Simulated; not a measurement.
Gas-phase electronic energies from the program, PBE0-D4/def2-TZVP geometries. CBS: MP2 limit from def2 TZ/QZ plus the TZ coupled-cluster correction, frozen cores. This one scheme is used for every species. Functionals use def2-TZVPP. One conformer a species, not always the lowest.

Consider the substitution at a C–C bond: `FC(F)=C(F)C(F)=C(F)F` + HCl → `FC(F)=C(F)Cl` + `FC=C(F)F`.

```csv
level,ΔE (kcal/mol),difference from CCSD(T)/CBS
revPBE-D4,11.1,0.2
PBE0-D4,11.4,0.5
BHLYP-D4,11.6,0.7
CAM-B3LYP-D4,11.4,0.5
ωB97M-V,11.0,0.1
B2PLYP,10.9,0.0
PBE0,10.7,-0.2
BHLYP,10.8,-0.1
CAM-B3LYP,10.7,-0.2
MP2/def2-SVP,15.3,4.4
HF/def2-TZVPP,10.2,-0.7
SCS-MP2/def2-TZVPP,11.1,0.2
SCS-MP2/def2-QZVPP,10.5,-0.4
HF/CBS(def2),10.0,-0.9
MP2/CBS(def2),10.9,0.0
CCSD/CBS(def2),10.6,-0.3
CCSD(T)/CBS,10.9,0
```

Largest T1 diagnostic among the species: 0.013.

In def2-TZVPP, CCSD(T) changes the Hartree–Fock value by +1.7 kcal/mol (the triples alone add +0.3 kcal/mol) and MP2 changes it by +1.8 kcal/mol. From BLYP to BHLYP (50 % exact exchange), in def2-TZVPP and without D4, ΔE moves by +1.2 kcal/mol. The D4 term adds +1.1 kcal/mol with B3LYP and +0.7 kcal/mol with PBE0; it sums over pairs of atoms, weighted by their polarisabilities, and B3LYP, whose exchange is more repulsive, gets the larger term.

B3LYP here is the variant with VWN-RPA as its local correlation; programs differ in this.

CCSD(T)/CBS has its own doubt, a few kJ/mol and more with outer-core shells, so smaller differences from it don't rank the levels.

Wall times of runs on species here (2 to 10 atoms): revPBE-D4/def2-TZVPP single point (4 runs), 0.2 to 9 s each on 2 to 4 threads, plus one NVIDIA H100 GPU for one of the runs; PBE0-D4/def2-TZVP vibrational analysis (3 runs), 1.5 to 90 s each on 2 threads, plus one NVIDIA H100 GPU for one of the runs. They ran on AMD EPYC 7R13 or Arm Neoverse V1 (where recorded). Some hosts and some GPUs were shared with other jobs. The program was a development build.
